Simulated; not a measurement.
Program: an electronic-structure code.

Input file:

```yaml
crystal:
  periodic: [false, false, false]
  atoms:
    - { symbol: Ta, position_ang: [-0.00077, -0.052, -0.027218] }
    - { symbol: O, position_ang: [1.856108, -0.174137, 0.085592] }
    - { symbol: H, position_ang: [2.578208, -0.233726, 0.723072] }
    - { symbol: F, position_ang: [-0.23293, -0.077742, 1.856881] }
    - { symbol: Cl, position_ang: [-0.105638, 0.005841, -2.373843] }
    - { symbol: F, position_ang: [-0.716002, 1.679843, 0.029349] }
    - { symbol: F, position_ang: [-0.931878, -1.678879, -0.043533] }
basis:
  gaussian: { orbitals: def2-SVP }
hamiltonian:
  xc: b3lyp
  dispersion: d4
md:
  timestep: 0.5
  n_steps: 25
  ensemble: nvt
  temperature: 200.0
  initial_velocities: maxwell_boltzmann
  seed: 459104
  friction: 0.02
```

Run as:

```bash
$ dft run input.yaml --threads 2 --pin off --max-ram 3072MiB --backend cpu --events-out ev --progress --plain --runs-dir out
```

Task: What happens when this is run?

Result: The input was rejected before any iteration.

```
Error: YAML parse error: error: line 19 column 13: unknown variant `nvt`, expected one of nve, nve_milne, nvt_langevin, nvt_nose_hoover, npt_langevin
  --> <input>:19:13
   |
17 |   timestep: 0.5
18 |   n_steps: 25
19 |   ensemble: nvt
   |             ^ unknown variant `nvt`, expected one of nve, nve_milne, nvt_langevin, nvt_nose_hoover, npt_langevin
20 |   temperature: 200.0
21 |   initial_velocities: maxwell_boltzmann
```

The B3LYP-D4/def2-SVP dynamics run behind this (7 atoms in its input) lasted 0.02 s of wall time on 2 threads of Arm Neoverse V1. The host was shared, so the time is rough. The program was a development build.
